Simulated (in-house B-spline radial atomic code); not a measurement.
A calculation on Lr III (Lr2+): its settings, and results tabulated from the run. Level of theory: Dirac-Kohn-Sham RPBE, spherical fractional occupations, Fermi nucleus of rms radius 5.94651 fm; calculated with a radial B-spline atomic code at the basis-set limit.

Command:
```bash
python run_scf.py task.json out
```
Settings (nuclear radius in fm, mass in u):
```
Z                103
configuration    [Rn] 5f14 7s1
hamiltonian      dirac
method           rpbe,pbe
spin_polarised   False
nucleus          fermi
rms_radius       5.94651
atomic_mass      266.11987
speed_of_light   137.035999084
```

Output (hartree, bohr):
```
 radial grid: 80 intervals, B-splines of order 8, outer radius 60 bohr

 iter        energy (Eh)    residual
    1      -37722.960871    2.52e+00
    2      -37725.349943    3.17e-01
    3      -37726.538403    8.36e-02
    4      -37726.722978    4.22e-02
    5      -37726.654932    5.37e-02
    6      -37726.741791    2.02e-02
    7      -37726.755683    2.41e-03
    8      -37726.755877    8.73e-05
    9      -37726.755877    2.93e-06
   10      -37726.755877    2.70e-07

 total energy                    -37726.75588
 kinetic                           49652.7195
 electron-nucleus                -100554.4973
 Hartree                           13770.0014
 exchange-correlation               -594.9795

 first-order corrections (not in the total)
   Gaunt                            64.0680
   retardation                      -6.6401
   frequency dependence             -1.7178
   self-energy                      56.6917
   Uehling                         -17.1405
   Wichmann-Kroll                    1.0211
   recoil                            0.0411

 orbital      occ     eigenvalue          <r>       <r^2>       <1/r>       <r^4>     <1/r^3>       r_max    small
 1s1/2      2.000     -5632.6340    0.0114336 0.000187102     152.567 1.04725e-07           -    0.006496  1.67e-01
 2s1/2      2.000     -1100.8461     0.047042  0.00269953     39.7227 1.33133e-05           -     0.04045  4.03e-02
 2p1/2      2.000     -1067.7896    0.0373282  0.00179989     39.8718 7.27152e-06           -     0.02771  4.06e-02
 2p3/2      4.000      -816.8031    0.0491802  0.00295255     26.0111 1.72016e-05     53705.2      0.0382  3.25e-02
 3s1/2      2.000      -287.9040     0.123352    0.017595     14.2141 0.000473624           -      0.1151  1.40e-02
 3p1/2      2.000      -272.2870     0.114912   0.0155676     14.1625 0.000390897           -      0.1056  1.41e-02
 3p3/2      4.000      -212.7774     0.136064   0.0215651     10.4747 0.000728762     14017.6      0.1261  1.16e-02
 3d3/2      4.000      -188.2860     0.116521   0.0159433     10.3785 0.000447451     2522.87     0.09607  1.15e-02
 3d5/2      6.000      -177.1321     0.122527   0.0175014     9.73487 0.000529336      1800.5      0.1013  1.10e-02
 4s1/2      2.000       -78.3719     0.265585   0.0798335     6.09141  0.00911663           -      0.2551  5.32e-03
 4p1/2      2.000       -70.9907      0.26199   0.0783491     5.99193  0.00898498           -      0.2498  5.23e-03
 4p3/2      4.000       -54.6237     0.301761    0.103474     4.73278    0.015512     3936.73      0.2882  4.30e-03
 4d3/2      4.000       -43.0267     0.294656    0.100006      4.5617   0.0152649      681.34      0.2746  4.08e-03
 4d5/2      6.000       -40.1746      0.30584    0.107508     4.33414   0.0175688     470.913       0.285  3.87e-03
 5s1/2      2.000       -18.7674     0.536162    0.321719     2.77903    0.144376           -      0.5157  1.89e-03
 5p1/2      2.000       -15.6512      0.55013    0.340235     2.66938    0.164147           -      0.5244  1.78e-03
 5p3/2      4.000       -11.3091     0.633039    0.450097     2.18182    0.288056     1035.88      0.5999  1.42e-03
 4f5/2      6.000       -24.8949     0.287252   0.0956952     4.10331   0.0157432     123.881      0.2364  3.53e-03
 4f7/2      8.000       -24.0887     0.292555   0.0991071       4.018   0.0168197     113.968      0.2409  3.44e-03
 5d3/2      4.000        -6.7590     0.686935    0.536078     1.96347    0.430235     155.418      0.6309  1.19e-03
 5d5/2      6.000        -6.1236     0.714798     0.58049     1.86979    0.506141         105       0.654  1.11e-03
 6s1/2      2.000        -3.1796      1.17558     1.54488     1.15495     3.43742           -       1.075  4.62e-04
 6p1/2      2.000        -2.2275      1.29869     1.89748     1.03141     5.36753           -       1.157  3.75e-04
 6p3/2      4.000        -1.5448      1.57054     2.77906    0.821135      11.684     149.204       1.377  2.52e-04
 5f5/2      6.000        -1.0784     0.972062     1.14524     1.36933     2.70121     15.8277      0.7559  6.39e-04
 5f7/2      8.000        -0.9806      1.00535     1.23122     1.32553     3.19782     14.0423      0.7723  6.05e-04
 7s1/2      1.000        -0.6622      3.01775     10.1741    0.418249     151.067           -       2.678  6.84e-05
```

Cost of the run: 2.7 s on 1 thread of Arm Neoverse V2 (shared host).

For the Dirac Hamiltonian the kinetic term is c α·p + (β - 1)c².
